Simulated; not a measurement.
Computed with an electronic-structure code on PBE0-D4/def2-TZVP structures; ΔE is electronic, products minus reactants. CCSD(T)/CBS is the MP2 limit (def2-TZVPP, def2-QZVPP) plus CCSD(T) − MP2 in def2-TZVPP, frozen cores. This one scheme is used for every species. Double bonds are as drawn, so ΔE can hold a change between cis and trans. DFT in def2-TZVPP. B3LYP here is the variant with VWN-RPA as its local correlation; programs differ in this. For Se outer-core shells are correlated without core-valence functions, which leaves a few kJ/mol of doubt a bond. Scalar relativity is left out up to krypton. Each species was taken in one conformer, which may not be the lowest.

`C/C=C(\F)[SeH]` + PH₃ → `P[SeH]` + `C/C=C\F`  (ligand exchange at the Se–C bond)

`C/C=C(\F)[SeH]`:

Cartesian coordinates in Å:
```
C 0.455 -1.136 0.993
C 0.401 0.188 0.313
C -0.306 0.452 -0.775
F -1.091 -0.480 -1.336
Se -0.208 2.078 -1.747
H -0.146 -1.880 0.473
H 1.485 -1.499 1.047
H 0.091 -1.056 2.022
H 0.977 1.008 0.725
H -1.658 2.326 -1.714
```

PH₃:

Cartesian coordinates in Å:
```
P -0.042 0.460 -0.352
H 0.883 0.391 0.722
H 0.280 -0.843 -0.815
H -1.121 -0.007 0.445
```

`P[SeH]`:

Cartesian coordinates in Å:
```
P -0.529 0.514 0.440
Se 0.688 -0.859 -0.885
H 0.492 1.475 0.663
H -0.265 -0.158 1.662
H -0.386 -0.971 -1.880
```

`C/C=C\F`:

```xyz
9

C    -0.424    1.049    0.163
C     0.162   -0.287    0.459
C     0.467   -1.210   -0.435
F     0.273   -1.030   -1.750
H    -1.385    1.174    0.671
H     0.231    1.849    0.520
H    -0.582    1.187   -0.906
H     0.365   -0.550    1.492
H     0.894   -2.181   -0.214
```

```csv
level,ΔE (eV)
ωB97X-V,-0.58
PBE,-0.61
PBE0,-0.65
B3LYP,-0.65
HF/def2-TZVPP,-0.73
SCS-MP2/def2-TZVPP,-0.56
CCSD(T)/def2-TZVPP,-0.55
CCSD/CBS(def2),-0.65
```

**Question.** What does CCSD(T)/CBS give? (Best estimate.)

**Answer.** Computed: -0.62 eV. The listed levels differ from it by 0.04, 0.01, -0.03, -0.03, -0.11, 0.06, 0.07, -0.03 eV.

Largest T1 diagnostic among the species: 0.013.

From PBE to PBE0 (25 % exact exchange), in def2-TZVPP and without D4, ΔE moves by −0.04 eV. In def2-TZVPP, CCSD(T) changes the Hartree–Fock value by +0.18 eV (the triples alone add +0.03 eV) and MP2 changes it by +0.19 eV.

CCSD(T)/CBS has its own doubt, a few kJ/mol and more with outer-core shells, so smaller differences from it don't rank the levels.

Wall-clock times of runs on species here (4 to 10 atoms): PBE0-D4/def2-TZVPP single point (4 runs), 0.65 to 2.9 s each on 2 to 4 threads; wB97X-V/def2-TZVPP single point (4 runs), 2 to 7.5 s each on 2 to 4 threads; CCSD(T)/def2-QZVPP single point, 10 s on 2 threads; MP2/def2-QZVPP single point (3 runs), 8.5 to 25 s each on 2 to 4 threads; PBE0-D4/def2-TZVP vibrational analysis (2 runs), 8.5 to 38 s each on 2 threads; CCSD(T)/def2-TZVPP single point (4 runs), 1 s to 3.8 min each on 2 to 4 threads. They ran on Arm Neoverse V2 or Intel Xeon Platinum 8259CL (where recorded). Some hosts were shared, and the program was a development build.
